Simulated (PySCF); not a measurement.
Simulated C 1s region for `CC#[N+][AlH3-]`, binding energy against the vacuum level.

Every computed line was given a Gaussian of 0.5 eV full width at half maximum and an area set by the number of equivalent atoms; the highest printed point is 100. The calculation used delta-SCF UKS SCAN, pcX-2 on the ionised atom, pcseg-1 elsewhere, spin-free X2C (PySCF).

(binding energy (eV), intensity): (292.8, 0), (292.9, 2), (293.0, 5), (293.1, 14), (293.2, 31), (293.3, 55), (293.4, 82), (293.5, 99), (293.6, 100), (293.7, 83), (293.8, 57), (293.9, 32), (294.0, 14), (294.1, 5), (294.2, 2), (294.3, 0)

Q: How many maxima does the curve show, and how many computed lines lie under it?

A: The curve has 1 maximum (at 293.6 eV). Under it lie 2 lines from 2 inequivalent carbon sites. At this width some lines have no maximum of their own.

Q: Decompose the envelope and assign each component. Numbering: `[CH3:1][C:2]#[N+:3][AlH3-:4]`.

A: 
| position (eV) | relative area | line | atoms | environment |
| --- | --- | --- | --- | --- |
| 293.48 | 1 | C 1s | C2 | triply bonded carbon |
| 293.63 | 1 | C 1s | C1 | methyl carbon |

Q: What are the centre and the root-mean-square width of the whole band?

A: The area-weighted mean of the lines is 293.55 eV. Their own spread about it is 0.08 eV (rms) and each Gaussian has σ = 0.5/2.355 = 0.21 eV; the variances add, which gives 0.23 eV.

Q: Above which line width would these two lines show one maximum?

A: Two equal Gaussians merge once their distance is under 2σ = FWHM/1.177. With 0.15 eV between them that is a full width over 0.18 eV.

The 2 C 1s values lie within 0.15 eV of each other; Gaussian lines of 0.5 eV full width would blend them into one maximum.

Shake-up satellites, vibrational structure and lifetime widths aren't simulated. The unrestricted hole states depart most from a pure doublet (⟨S²⟩ = 0.75; over 0.85 named) for C 1s of C2 (0.95), which makes this value less certain. Geometry: PBE0-D3(BJ)/def2-SVP; no solvent, vibrations or thermal averaging.

The run took 13 s on Intel Xeon 6975P-C, one thread, no GPU, shared host with 64 logical CPUs at a one-minute load of 20, and the process peaked at 0.38 GiB of memory.
